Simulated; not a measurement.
Values are calculated unless marked as measured or tabulated.
Q: Ionisation of Cf+, [Rn] 5f10 7s1, to Cf2+, [Rn] 5f10, under several functionals. Dirac Kohn-Sham, spin-unpolarised, spherical densities, finite nucleus; open shells fill j = l - 1/2 first; a radial shooting solver on a logarithmic mesh with Libxc functionals. The NIST Atomic Spectra Database gives 12.0 eV (semi-empirical). Rank these functionals by the error of their Delta-SCF ionisation energy: RPBE; HCTH/407; LDA (Slater exchange, Perdew-Wang correlation); exchange-only PBE; XLYP; Wu-Cohen GGA; LDA (Slater exchange, Perdew-Zunger correlation); LDA (Slater exchange, VWN5 correlation).

A: From best to worst: exchange-only PBE 11.896 eV (-0.104); Wu-Cohen GGA 12.172 eV (+0.172); RPBE 12.221 eV (+0.221); HCTH/407 12.428 eV (+0.428); XLYP 12.509 eV (+0.509); LDA (Slater exchange, VWN5 correlation) 12.564 eV (+0.564); LDA (Slater exchange, Perdew-Wang correlation) 12.565 eV (+0.565); LDA (Slater exchange, Perdew-Zunger correlation) 12.571 eV (+0.571). Spin polarisation and multiplet splitting are left out, so open shells lie too high by an amount that depends on their filling.

Beside tabulated values, note that spin-unpolarised runs miss the spin-polarisation part of the exchange energy of open shells.

Cost: 16 timed runs behind this took 0.25 to 0.28 s of wall time each (median 0.27 s), on one thread (processor not recorded).
